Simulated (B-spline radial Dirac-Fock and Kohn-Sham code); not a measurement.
Z = 102 (nobelium), transition energy 484 keV. Calculated with a radial atomic solver, using a Dirac-Hartree-Slater potential of the neutral atom with a Latter tail (no hole, which puts coefficients of high multipoles low close above an edge), finite nucleus with surface currents. Subshells that would emit electrons below 1 keV are left out.

Q: A pure transition shows α(K) = 1.90, L1/L2 = 3.87 and L1/L3 = 4.96. What is its multipolarity?
A. M1
B. M4
C. M3
D. E1
E. E4
F. M2
G. E2
H. E3

A: C. For comparison, α(K), L1/L2, L1/L3 are E1 0.0155, 3.51, 8.53; E2 0.0437, 0.533, 2.59; E3 0.107, 0.323, 2.34; E4 0.233, 0.255, 2.14; M1 0.514, 6.06, 334; M2 1.09, 5.14, 23.6; M4 3.32, 3.08, 2.06.
